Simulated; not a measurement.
All-electron atom: Ta3+ in [Kr] 4d10 4f14 5s1.75 5p6 5d2 6s0.25 (fractional occupations, a model configuration). Calculated with a radial shooting solver on a logarithmic mesh with Libxc functionals: Dirac Kohn-Sham, RPBE, spin-unpolarised, spherical densities, finite nucleus; open shells fill j = l - 1/2 first; Fermi nuclear charge, rms radius 5.3507 fm.

Unscreened Slater integrals over Kohn-Sham orbitals (hartree). Large and small components are both included. Empty in this configuration: 5d5/2.

integral            value
F0(6s1/2,6s1/2)   0.33341
F0(6s1/2,5d3/2)   0.38343
G2(6s1/2,5d3/2)   0.10308
F0(6s1/2,4f7/2)   0.43546
G3(6s1/2,4f7/2)  0.016379
F0(6s1/2,4f5/2)   0.43591
G3(6s1/2,4f5/2)  0.016059
F0(6s1/2,5d5/2)   0.38111
G2(6s1/2,5d5/2)   0.10861
F0(5d3/2,5d3/2)   0.50423
F2(5d3/2,5d3/2)   0.26335
F0(5d3/2,4f7/2)   0.64684
F2(5d3/2,4f7/2)   0.15604
G3(5d3/2,4f7/2)  0.055443
G5(5d3/2,4f7/2)  0.042731
F0(5d3/2,4f5/2)   0.64791
F2(5d3/2,4f5/2)   0.15367
G1(5d3/2,4f5/2)  0.063141
G3(5d3/2,4f5/2)  0.053661
F0(5d3/2,5d5/2)   0.49780
F2(5d3/2,5d5/2)   0.25990
G2(5d3/2,5d5/2)   0.25969
G4(5d3/2,5d5/2)   0.17164
F0(4f7/2,4f7/2)    1.4449
F2(4f7/2,4f7/2)   0.69180
F4(4f7/2,4f7/2)   0.43505
F6(4f7/2,4f7/2)   0.31328
F0(4f7/2,4f5/2)    1.4562
F2(4f7/2,4f5/2)   0.69749
F4(4f7/2,4f5/2)   0.43870
G2(4f7/2,4f5/2)   0.69497
G4(4f7/2,4f5/2)   0.43719
G6(4f7/2,4f5/2)   0.31486
F0(4f7/2,5d5/2)   0.63212
F2(4f7/2,5d5/2)   0.14843
F4(4f7/2,5d5/2)  0.070388
G1(4f7/2,5d5/2)  0.060647
G3(4f7/2,5d5/2)  0.051620
G5(4f7/2,5d5/2)  0.039910
F0(4f5/2,4f5/2)    1.4678
F2(4f5/2,4f5/2)   0.70342
F4(4f5/2,4f5/2)   0.44253
F0(4f5/2,5d5/2)   0.63313
F2(4f5/2,5d5/2)   0.14614
F4(4f5/2,5d5/2)  0.068803
G1(4f5/2,5d5/2)  0.057985
G3(4f5/2,5d5/2)  0.049845
G5(4f5/2,5d5/2)  0.038644
F0(5d5/2,5d5/2)   0.49166
F2(5d5/2,5d5/2)   0.25687
F4(5d5/2,5d5/2)   0.16975

Timing: the calculation behind this took 0.18 s on one thread (processor not recorded).
